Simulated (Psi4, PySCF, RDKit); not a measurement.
Conformational energy of SMILES c1c(-c2ccccc2)nccc1 (C₁₁H₉N). Scanned: dihedral C3–C4–C5–N10; all other coordinates were relaxed at GFN2-xTB. Points at φ and −φ are mirror images. Heavy atoms are numbered in the order of the SMILES c1ccc(-c2ccccn2)cc1, hydrogens after them in the order of the atoms that carry them; the mirror image has the same energies with the sign of each dihedral reversed.

- MMFF94 // GFN2-xTB (RDKit)
- RKS-LDA (SVWN5)/6-31G* = restricted LDA (SVWN5)/6-31G*, spherical d, density fitting // GFN2-xTB in PySCF
- PBE-D3(BJ)/def2-SVP // GFN2-xTB (Psi4)

Energies relative to the lowest point of each profile, in kJ/mol:

| φ / ° | MMFF94 | RKS-LDA (SVWN5)/6-31G* |
|---|---|---|
| -150 | 0.1 | 2.9 |
| -120 | 2.6 | 18.3 |
| -90 | 7.0 | 30.3 |
| -60 | 2.8 | 18.4 |
| -30 | 0.0 | 3.1 |
| 0 | 4.1 | 0.0 |
| 30 | 0.0 | 3.1 |
| 60 | 2.8 | 18.4 |
| 90 | 7.0 | 30.3 |
| 120 | 2.6 | 18.3 |
| 150 | 0.1 | 2.9 |
| 180 | 4.1 | 0.0 |

Problem. Predict the corresponding PBE-D3(BJ)/def2-SVP column.

Solution. -150: 2.4; -120: 14.8; -90: 24.8; -60: 14.9; -30: 2.5; 0: 0.0; 30: 2.5; 60: 14.9; 90: 24.8; 120: 14.8; 150: 2.4; 180: 0.0 (kJ/mol).
